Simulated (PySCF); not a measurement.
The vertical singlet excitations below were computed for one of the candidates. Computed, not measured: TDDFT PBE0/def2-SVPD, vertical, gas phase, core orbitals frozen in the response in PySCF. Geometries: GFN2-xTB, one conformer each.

```csv
state,ν̃ (cm⁻¹),f,"main configurations (H = HOMO, L = LUMO)"
S1,17400,0.0005,H→L (99%)
S2,36740,0.324,H-1→L (90%)
S3,39930,0.038,H→L+1 (93%)
S4,43020,0.013,H→L+2 (94%)
S5,44110,0.086,H-2→L (90%)
S6,46870,0.0057,"H→L+3 (79%), H→L+5 (9%)"
S7,47430,0.0067,H-1→L+1 (97%)
S8,47770,0.011,"H-5→L (38%), H-3→L (28%), H-6→L (23%)"
```

Triplets computed (Tamm–Dancoff): 1.71, 2.36, 4.13 eV.

Task: Which candidate is it? All have the formula C5H7NSSi.
A. `C([SiH2]C#N)C(C=C)=S`
B. `CSC1=CC[Si@H]1C#N`
C. `[SiH3]Sc1ccccn1`

Result: A. Its S1, at 2.16 eV, is the lowest among the candidates; the nearest of the others has S1 at 4.12 eV. S1 is HOMO→LUMO (99%). Löwdin shares by element: HOMO sulfur 77%, carbon 16% or more; LUMO carbon 52% or more, sulfur 33%. At the same level the other candidates give, for their lowest levels:
- `[SiH3]Sc1ccccn1`: 4.32 eV (f 0.036); 4.94 eV (f 0.002); 5.12 eV (f 0.254); 5.38 eV (f 0.003); 5.45 eV (f 0.001); T1 3.59 eV; HOMO -6.67, LUMO -1.38 eV
- `CSC1=CC[Si@H]1C#N`: 4.12 eV (f 0.001); 4.84 eV (f 0.063); 5.01 eV (f 0.050); 5.34 eV (f 0.014); 5.97 eV (f 0.012); T1 3.41 eV; HOMO -6.39, LUMO -1.21 eV

Conformer computed: `[CH2:1]=[CH:2][C:3](=[S:4])[CH2:5][SiH2:6][C:7]#[N:8]`: C1–C2–C3–S4 -177°, C2–C3–C5–Si6 -89°, C3–C5–Si6–C7 63°.

Run times: 3 timed runs behind this (TDDFT PBE0/def2-SVPD; inputs of 15 atoms) took 32 to 69 s of wall time each, on one thread of Arm Neoverse N1 or Intel Xeon 6975P-C (where recorded). Some hosts were shared, so the times are rough.
